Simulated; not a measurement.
**Four-centre ligand exchange**

Start structure (CH7AlO4, closed shell), relaxed at PBE0-D4/def2-TZVP:

```xyz
13
angstrom
Al -0.1775 -0.8439 0.5805
O 1.3926 -1.5542 0.6923
O -1.1461 -1.2333 -0.7830
O -1.0797 -0.4515 1.9794
H 1.5622 0.4582 -0.2979
O 0.6883 0.7832 -0.0410
C 0.1059 1.6167 -1.0504
H 1.5536 -2.4893 0.5982
H -2.0834 -1.3763 -0.6669
H -0.6628 -0.3921 2.8362
H -0.8133 2.0163 -0.6284
H 0.7887 2.4350 -1.2794
H -0.1284 1.0313 -1.9394
```

The step: AlH₃O₃ ([OH][Al]([OH])[OH]) + CH₄O ([CH3][OH]) → CH₅AlO₃ ([CH3][O][Al]([OH])[OH]) + H₂O (still joined by a long Al–O bond); bonds formed: O2–H5; dative contacts that become bonds: Al1–O6; bonds broken: H5–O6; bonds weakened to dative contacts: Al1–O2. Program: an electronic-structure code. Basis: def2-TZVPP and def2-QZVPP. Cores are frozen in the correlated methods. Extrapolation: Hartree–Fock as exp(−7.88 √X), correlation as X^−2.97. Energies below are by CCSD(T) at an estimated basis limit (MP2 extrapolated from triple and quadruple zeta, plus CCSD(T) − MP2 in triple zeta).

Task: What are the electronic barrier and the energy of the step, from the start structure to the end structure? (To be estimated.)

Result: The calculation gives: Barrier 13.33 kcal/mol; step energy 3.84 kcal/mol (uphill); reverse barrier, their difference, 9.49 kcal/mol. Barrier and step energy count from the start structure, the reverse barrier from the end structure.

The saddle point: One imaginary mode of 979i cm⁻¹.
| pair | start (Å) | saddle (Å) | end (Å) |
| --- | --- | --- | --- |
| Al1–O6 | 1.95 | 1.84 | 1.72 |
| O2–H5 | 2.25 | 1.21 | 0.97 |
| Al1–O2 | 1.73 | 1.86 | 1.96 |
| H5–O6 | 0.97 | 1.24 | 2.23 |

Zero-point energy (harmonic, PBE0-D4): ZPE is 60.03 kcal/mol at the start and 57.53 kcal/mol at the saddle, so the barrier goes from 13.33 to 10.84 kcal/mol.

No T1 diagnostic of these runs exceeds 0.012.

Labels in which every atom is bracketed show which atoms are joined, not bond orders.

For scale, one of the runs: CCSD(T)/def2-TZVPP, 295 basis functions, launched by `dft run in.yaml --threads 8 --pin off --events-out ev --progress --plain --max-ram 19148MiB`. Hardware: 8 CPU threads of an Arm Neoverse V2, shared host. Wall time 3.6 min; peak host memory 10 GiB.
